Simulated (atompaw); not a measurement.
## Br PAW (atompaw): all-electron and pseudo phase curves

```
Element                 : Br (Z = 35)
Generator               : atompaw 4.2.0.5
Type                    : PAW
Functional              : PBE
Relativity              : scalar-relativistic
Frozen core             : [Ar]
Valence charge          : 17
Reference configuration : 3d10 4s2 4p5
Partial waves           : 4s (bound): rc 1.10 bohr; 4s channel at 0.45 Ry: rc 1.10 bohr; 4p (bound): rc 1.50 bohr; 4p channel at 0.5 Ry: rc 1.50 bohr; 3d (bound): rc 1.10 bohr; 3d channel at -3.2 Ry: rc 1.10 bohr
Local potential         : bessel scheme, radius 1.40 bohr
Core correction         : smooth core density matched at 1.20 bohr
Augmentation charge     : sinc compensation charge, radius 1.20 bohr; PAW radius 1.50 bohr; waves and projectors: custom polynom2 7 10 vanderbiltortho
```

The phase is arctan(r·u′/u) with u = r·R(r), unwrapped; energies in Ry, scanned from -7 to 5 Ry. A pole is an energy at which the radial function vanishes at the test radius. The pseudo phase is shifted by a multiple of π to meet the all-electron one at the reference energy, and phase errors are pseudo minus all-electron; the curves can meet again beyond the range given. Levels narrower than the energy grid can be missing from the lists of poles.

Q: For each channel, where are the poles, and over which energies does the pseudopotential scatter like the atom?

A:

```json
{"channel": "s", "radius (bohr)": "1.50", "reference energy (Ry)": "-1.48", "poles, all-electron": "none", "poles, pseudo": "3.73", "unbroken range about the reference energy with phases within 0.05 rad": "below 3.7", "phase error 1 Ry above the reference energy (rad)": "-0.000"}
{"channel": "p", "radius (bohr)": "1.50", "reference energy (Ry)": "-0.58", "poles, all-electron": "none", "poles, pseudo": "none", "unbroken range about the reference energy with phases within 0.05 rad": "the whole range", "phase error 1 Ry above the reference energy (rad)": "+0.000"}
{"channel": "d", "radius (bohr)": "1.50", "reference energy (Ry)": "-4.90", "poles, all-electron": "-4.69", "poles, pseudo": "-4.69", "unbroken range about the reference energy with phases within 0.05 rad": "the whole range", "phase error 1 Ry above the reference energy (rad)": "+0.000"}
```

A Bessel basis up to 400 Ry misses an occupied level by 0.06 Ry, so cutoffs and ghosts were not judged.

Phases in the p channel:

```
E (Ry)  all-electron  pseudo
 -7.00         1.283   1.280
 -6.76         1.276   1.274
 -6.52         1.269   1.266
 -6.28         1.261   1.259
 -6.04         1.253   1.251
 -5.80         1.244   1.242
 -5.56         1.234   1.233
 -5.32         1.224   1.222
 -5.08         1.213   1.212
 -4.84         1.201   1.200
 -4.60         1.188   1.187
 -4.36         1.173   1.173
 -4.12         1.158   1.157
 -3.88         1.140   1.139
 -3.64         1.121   1.120
 -3.40         1.099   1.099
 -3.16         1.075   1.075
 -2.92         1.048   1.047
 -2.68         1.016   1.016
 -2.44         0.980   0.980
 -2.20         0.939   0.939
 -1.96         0.890   0.890
 -1.72         0.833   0.833
 -1.48         0.765   0.765
 -1.24         0.684   0.684
 -1.00         0.586   0.586
 -0.76         0.469   0.469
 -0.52         0.330   0.330
 -0.28         0.169   0.169
 -0.04        -0.010  -0.010
  0.20        -0.196  -0.196
  0.44        -0.379  -0.379
  0.68        -0.546  -0.546
  0.92        -0.693  -0.693
  1.16        -0.817  -0.817
  1.40        -0.921  -0.921
  1.64        -1.008  -1.008
  1.88        -1.080  -1.081
  2.12        -1.141  -1.141
  2.36        -1.193  -1.193
  2.60        -1.237  -1.238
  2.84        -1.275  -1.276
  3.08        -1.308  -1.309
  3.32        -1.337  -1.338
  3.56        -1.363  -1.365
  3.80        -1.386  -1.388
  4.04        -1.407  -1.409
  4.28        -1.426  -1.428
  4.52        -1.443  -1.445
  4.76        -1.458  -1.461
  5.00        -1.473  -1.476
```

The atompaw run behind this took 4.1 s of wall time on one thread (processor not recorded).
